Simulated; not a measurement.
`CCB(Cl)Br` + `OB(O)S` → `CCSB(O)O` + `ClBBr`  (substitution at a C–B bond)

Computed with an electronic-structure code on PBE0-D4/def2-TZVP structures; ΔE is electronic, products minus reactants. CBS: MP2 limit from def2 TZ/QZ plus the TZ coupled-cluster correction, frozen cores. Functionals use def2-TZVPP. B3LYP here is the variant with VWN-RPA as its local correlation; programs differ in this. For Br outer-core shells are correlated without core-valence functions, which leaves a few kJ/mol of doubt a bond. Scalar relativity is left out up to krypton. One conformer a species, not always the lowest.

`CCB(Cl)Br`:

```xyz
10

C     1.078   -0.292    0.624
C    -0.383    0.074    0.411
B    -0.870    0.260   -1.055
Cl    0.185    0.078   -2.432
Br   -2.705    0.711   -1.393
H     1.327   -1.236    0.135
H     1.743    0.470    0.211
H     1.306   -0.395    1.687
H    -1.045   -0.673    0.869
H    -0.636    1.001    0.944
```

`OB(O)S`:

Z-matrix (Å, degrees):
```
B
O 1 1.357
S 1 1.829 2 115.3
O 1 1.365 2 119.2 3 180.0
H 2 0.961 1 112.0 3 -180.0
H 3 1.342 1 96.9 2 -180.0
H 4 0.957 1 115.3 2 -180.0
```

`CCSB(O)O`:

Z-matrix (Å, degrees):
```
C
C 1 1.514
H 1 1.092 2 111.1
H 1 1.091 2 110.7 3 -120.5
H 1 1.094 2 110.2 3 120.0
S 2 1.819 1 113.4 3 57.2
H 2 1.090 1 111.4 3 179.1
H 2 1.092 1 111.2 3 -60.5
B 6 1.815 2 102.3 1 79.6
O 9 1.367 6 120.7 2 -178.2
O 9 1.361 6 120.5 2 2.3
H 10 0.959 9 114.3 6 0.8
H 11 0.962 9 111.5 6 179.0
```

`ClBBr`:

Cartesian coordinates in Å:
```
Cl 0.596 0.284 -1.562
B 0.097 0.088 0.082
Br -1.367 -1.029 0.532
H 0.673 0.657 0.949
```

```
             level  ΔE (kcal/mol)
           ωB97M-V           12.0
               PBE           11.1
             B3LYP           11.1
CCSD(T)/def2-TZVPP           11.5
```

What does CCSD(T)/CBS give? (An estimate is asked.)

Computed: +11.3 kcal/mol. The listed levels differ from it by 0.7, -0.2, -0.2, 0.2 kcal/mol.

Largest T1 diagnostic among the species: 0.012.

CCSD(T)/CBS has its own doubt, a few kJ/mol and more with outer-core shells, so smaller differences from it don't rank the levels.

Wall-clock times of runs on species here (4 to 13 atoms): PBE0-D4/def2-TZVPP single point (4 runs), 1.5 to 7.5 s each on 2 to 4 threads, plus one NVIDIA H100 GPU for one of the runs; wB97M-V/def2-TZVPP single point (4 runs), 5 to 13 s each on 2 to 4 threads, plus one NVIDIA H100 GPU for one of the runs; PBE0-D4/def2-TZVP relaxation (4 runs), 11 to 33 s each on 2 to 4 threads, plus one NVIDIA H100 GPU for one of the runs; PBE0-D4/def2-TZVP vibrational analysis (3 runs), 21 s to 2.9 min each on 2 to 4 threads. The processor was AMD EPYC 7R13 (where recorded). Some hosts and some GPUs were shared, and the program was a development build.
